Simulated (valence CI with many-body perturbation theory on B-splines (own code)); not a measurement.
Forbidden lines of Ra16+

Method: valence CI with perturbative core correlation (CI+MBPT): four valence electrons over a frozen Dirac-Fock core [Xe] 4f14, radial functions for each j: 9 s, 9 p, 10 d, 8 f, 5 g, 3 h, 1 i, with the one-electron correlation potential Σ1 (screened to all orders), the two-electron term Σ2, the three-electron term Σ3, Breit, model QED; selected single and double excitations, second order for the rest (own B-spline code, finite nucleus).

No measured spectrum was set against this ion. As an estimate, terms of the open shell hold to 2 to 4 % of their energy, and close levels can change places. The list stops below the first excitations out of the core. Only levels of the ground parity were solved; by the run's estimate the other parity begins above the list, which can be wrong where configurations are misplaced.

Lines 1 to 50 of 120 in falling wavelength, among levels below 531760 cm⁻¹, chosen from the decays that carry over 1 % of a level's rate. Wavelengths and rates use the calculated energies, so an error of 3000 cm⁻¹ moves a line at 6329 nm by 190 % and its rate by three times that or more. Electric multipoles are in the length gauge, E1 and E2 with the static RPA response of the core. S is in atomic units (e²a₀⁴ for E2 and M2, e²a₀⁶ for E3), for M1 in squared Bohr magnetons. Weak lines are less certain than strong ones. Lines between different terms over intervals too small for the method are left out, as are lines whose strength nearly cancels. Intervals below about 3000 cm⁻¹, as at the head of this list, are uncertain by tens of per cent. The highest levels of a list are the least certain.

Levels are named by their leading jj configuration (3d3/2^4 stands for four electrons in 3d with j = 3/2), which in mixed levels can hold well under half, so a name can repeat and another be missing. Letters in brackets count levels of one name in rising energy.

```
λ vac (nm)                      Upper                      Lower  Type   A (s⁻¹)  S (a.u.)
      6329        (5d3/2^3 5d5/2) J=4        (5d3/2^3 5d5/2) J=2    E2  7.47e-09  6.09e-02
      2059        (5d3/2^3 5d5/2) J=3        (5d3/2^3 5d5/2) J=4    M1  1.27e+00  2.89e+00
      1797      (5d3/2^2 5d5/2^2) J=6      (5d3/2^2 5d5/2^2) J=5    M1  1.40e+00  3.92e+00
      1554        (5d3/2^3 5d5/2) J=3        (5d3/2^3 5d5/2) J=2    M1  5.19e+00  5.05e+00
     542.6      (5d3/2^2 5d5/2^2) J=1  (5d3/2^2 5d5/2^2) J=0 [a]    M1  8.37e+01  1.49e+00
     539.5        (5d3/2^3 5d5/2) J=2        (5d3/2^3 5d5/2) J=1    M1  1.65e+02  4.81e+00
     508.1  (5d3/2^2 5d5/2^2) J=4 [b]  (5d3/2^2 5d5/2^2) J=3 [a]    M1  6.22e+01  2.72e+00
     467.3  (5d3/2^2 5d5/2^2) J=2 [d]  (5d3/2^2 5d5/2^2) J=2 [c]    M1  6.62e+01  1.25e+00
     452.1  (5d3/2^2 5d5/2^2) J=4 [b]  (5d3/2^2 5d5/2^2) J=4 [a]    M1  1.12e+01  3.46e-01
     434.4    (5d3/2 5d5/2^3) J=3 [c]    (5d3/2 5d5/2^3) J=2 [a]    M1  9.20e+01  1.96e+00
     422.5  (5d3/2^2 5d5/2^2) J=2 [b]  (5d3/2^2 5d5/2^2) J=2 [a]    M1  8.46e+01  1.18e+00
     420.8  (5d3/2^2 5d5/2^2) J=4 [c]  (5d3/2^2 5d5/2^2) J=3 [b]    M1  4.52e+01  1.12e+00
     415.4    (5d3/2 5d5/2^3) J=3 [b]    (5d3/2 5d5/2^3) J=3 [a]    M1  6.82e+01  1.27e+00
     360.0    (5d3/2 5d5/2^3) J=1 [b]        (5d3/2 5d5/2^3) J=0    M1  1.38e+02  7.14e-01
     289.0  (5d3/2^2 5d5/2^2) J=0 [b]    (5d3/2 5d5/2^3) J=1 [a]    M1  2.23e+02  2.00e-01
     280.2  (5d3/2^2 5d5/2^2) J=4 [c]      (5d3/2^2 5d5/2^2) J=5    M1  7.01e+01  5.14e-01
     273.1    (5d3/2 5d5/2^3) J=1 [b]    (5d3/2 5d5/2^3) J=1 [a]    M1  9.11e+01  2.06e-01
     270.6  (5d3/2^2 5d5/2^2) J=4 [a]        (5d3/2^3 5d5/2) J=3    M1  2.77e+02  1.83e+00
     258.0    (5d3/2 5d5/2^3) J=3 [a]  (5d3/2^2 5d5/2^2) J=4 [b]    M1  2.03e+02  9.07e-01
     253.8  (5d3/2^2 5d5/2^2) J=3 [a]        (5d3/2^3 5d5/2) J=3    M1  1.34e+03  5.70e+00
     251.8    (5d3/2 5d5/2^3) J=2 [a]  (5d3/2^2 5d5/2^2) J=2 [c]    M1  3.24e+02  9.59e-01
     248.5  (5d3/2^2 5d5/2^2) J=2 [d]  (5d3/2^2 5d5/2^2) J=2 [b]    M1  1.36e+02  3.87e-01
     242.5    (5d3/2 5d5/2^3) J=1 [b]  (5d3/2^2 5d5/2^2) J=2 [d]    M1  8.79e+02  1.39e+00
     241.9    (5d3/2 5d5/2^3) J=3 [c]  (5d3/2^2 5d5/2^2) J=2 [d]    M1  1.44e+02  5.30e-01
     239.8  (5d3/2^2 5d5/2^2) J=2 [d]  (5d3/2^2 5d5/2^2) J=3 [b]    M1  7.95e+01  2.03e-01
     239.1  (5d3/2^2 5d5/2^2) J=4 [a]        (5d3/2^3 5d5/2) J=4    M1  1.97e+03  8.98e+00
     236.4        (5d3/2^3 5d5/2) J=1              (5d3/2^4) J=0    M1  2.13e+03  3.13e+00
     235.2  (5d3/2^2 5d5/2^2) J=2 [c]  (5d3/2^2 5d5/2^2) J=2 [a]    M1  1.70e+02  4.10e-01
     234.6    (5d3/2 5d5/2^3) J=3 [b]  (5d3/2^2 5d5/2^2) J=2 [c]    M1  6.38e+01  2.14e-01
     233.4    (5d3/2 5d5/2^3) J=3 [c]    (5d3/2 5d5/2^3) J=4 [a]    M1  3.00e+02  9.88e-01
     231.5  (5d3/2^2 5d5/2^2) J=2 [a]        (5d3/2^3 5d5/2) J=2    M1  8.61e+02  1.98e+00
     230.8  (5d3/2^2 5d5/2^2) J=4 [c]  (5d3/2^2 5d5/2^2) J=3 [a]    M1  8.96e+01  3.67e-01
     222.9    (5d3/2 5d5/2^3) J=1 [a]  (5d3/2^2 5d5/2^2) J=2 [b]    M1  3.82e+02  4.71e-01
     218.5  (5d3/2^2 5d5/2^2) J=4 [c]  (5d3/2^2 5d5/2^2) J=4 [a]    M1  1.04e+03  3.62e+00
     218.2  (5d3/2^2 5d5/2^2) J=3 [a]        (5d3/2^3 5d5/2) J=2    M1  1.08e+03  2.92e+00
     211.1        (5d3/2 5d5/2^3) J=5  (5d3/2^2 5d5/2^2) J=4 [b]    M1  1.21e+03  4.62e+00
     204.7    (5d3/2 5d5/2^3) J=2 [b]  (5d3/2^2 5d5/2^2) J=2 [d]    M1  1.50e+02  2.38e-01
     193.4    (5d3/2 5d5/2^3) J=2 [b]    (5d3/2 5d5/2^3) J=3 [a]    M1  3.73e+02  5.01e-01
     192.7      (5d3/2^2 5d5/2^2) J=5        (5d3/2^3 5d5/2) J=4    M1  1.30e+03  3.79e+00
     191.9    (5d3/2 5d5/2^3) J=4 [a]      (5d3/2^2 5d5/2^2) J=5    M1  2.49e+02  5.86e-01
     185.7        (5d3/2 5d5/2^3) J=5      (5d3/2^2 5d5/2^2) J=6    M1  6.74e+02  1.76e+00
     184.4    (5d3/2 5d5/2^3) J=1 [a]      (5d3/2^2 5d5/2^2) J=1    M1  1.77e+03  1.23e+00
     178.1        (5d3/2 5d5/2^3) J=6      (5d3/2^2 5d5/2^2) J=6    M1  1.39e+03  3.79e+00
     174.0      (5d3/2^2 5d5/2^2) J=6        (5d3/2^3 5d5/2) J=4    E2  5.53e-01  1.02e-01
     173.9      (5d3/2^2 5d5/2^2) J=1        (5d3/2^3 5d5/2) J=2    M1  3.13e+03  1.83e+00
     173.6  (5d3/2^2 5d5/2^2) J=0 [a]        (5d3/2^3 5d5/2) J=1    M1  7.64e+03  1.48e+00
     171.1    (5d3/2 5d5/2^3) J=3 [a]  (5d3/2^2 5d5/2^2) J=3 [a]    M1  2.75e+03  3.58e+00
     170.8    (5d3/2 5d5/2^3) J=2 [a]  (5d3/2^2 5d5/2^2) J=2 [b]    M1  1.31e+03  1.21e+00
     169.6  (5d3/2^2 5d5/2^2) J=3 [b]        (5d3/2^3 5d5/2) J=3    M1  2.73e+02  3.45e-01
     169.3  (5d3/2^2 5d5/2^2) J=4 [b]        (5d3/2^3 5d5/2) J=3    M1  5.01e+02  8.10e-01
```

Run time: the run behind this took 3.1 min of wall time on one thread of Arm Neoverse V1. The host was shared with other jobs.
